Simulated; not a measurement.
The same path of C$_{2}$H$_{7}$ClOSi (12 atoms, charge 0, multiplicity 1) was run 3 times with different band settings. Lost on the way: C3–H9. Made: O2–H9.

Theory: RKS B3LYP-D4/def2-SVP.

Relaxed end points:

```xyz
12
Properties=species:S:1:pos:R:3
C -1.968 -0.105 0.501
O -0.818 0.254 -0.245
C 0.380 -0.179 0.253
Si 1.769 0.209 -1.000
Cl 0.845 0.691 1.848
H -2.843 0.255 -0.056
H -2.037 -1.202 0.621
H -1.946 0.364 1.499
H 0.348 -1.240 0.565
H 1.820 1.678 -1.218
H 1.467 -0.491 -2.283
H 3.059 -0.290 -0.451
```

```xyz
12
Properties=species:S:1:pos:R:3
C -1.917 -0.365 0.558
O -0.755 0.215 -0.090
C 0.608 -0.418 0.403
Si 1.854 0.000 -0.935
Cl 0.945 0.573 1.907
H -2.810 0.121 0.141
H -1.884 -1.432 0.319
H -1.835 -0.213 1.643
H -0.761 1.191 0.028
H 1.972 1.465 -1.283
H 1.474 -0.718 -2.189
H 3.186 -0.475 -0.467
```

Common settings: spring 5.0 eV/Å²; optimiser quadratic models (default); start path through a guess of the saddle point; end points relaxed.

| run | movable images | climbing image | force threshold | iteration limit |
| --- | --- | --- | --- | --- |
| 1 | 7 | yes | 0.05 eV/Å | 53 |
| 2 | 7 | yes | 0.5 eV/Å | 49 |
| 3 | 2 | no | 0.05 eV/Å | 60 |

(1) What does each run give, and how far can it be trusted?

Results:

(1) Run 1: converged after 44 iterations, highest image 3.601 eV above the first end. Neighbouring images differ by up to 2.8 eV, so the band resolves the path poorly. A vibrational analysis at the climbing image gives one clearly imaginary mode, 96i cm⁻¹: a first-order saddle point.
Run 2: converged after 18 iterations, highest image 3.830 eV above the first end. The threshold of 0.5 eV/Å is loose, so the images may lie well off the minimum-energy path. The profile has 2 maxima (images 2, 5) with wells between them (image 4): this band takes more than one step, which may be the mechanism or a detour left from its start path. Neighbouring images differ by up to 2.7 eV, so the band resolves the path poorly. The order of the stationary point at the top wasn't checked.
Run 3: converged after 13 iterations, highest image 3.557 eV above the first end. Neighbouring images differ by up to 2.5 eV, so the band resolves the path poorly. No image climbed, so the highest image needn't sit at the top of the path. So few images can step over the top or miss a turn of the path.
The orbitals stay closed-shell, which can raise the energy where a bond breaks towards radicals; this wasn't checked here.

Wall time of the runs: B3LYP-D4/def2-SVP relaxation (2 runs, 12 atoms), 23 to 45 s each; B3LYP-D4/def2-SVP vibrational analysis, 2.1 min; B3LYP-D4/def2-SVP path search (3 runs, 12 atoms), 70 s to 13 min each. They ran on 2 threads of Intel Xeon Platinum 8488C (Sapphire Rapids). Launch command: `dft run input.yaml --threads 2 --pin off --max-ram 3072MiB --backend cpu --events-out ev --progress --plain --runs-dir out`. The times give a sense of scale, and aren't a controlled comparison. The hosts were shared with other jobs. The program was a development build.
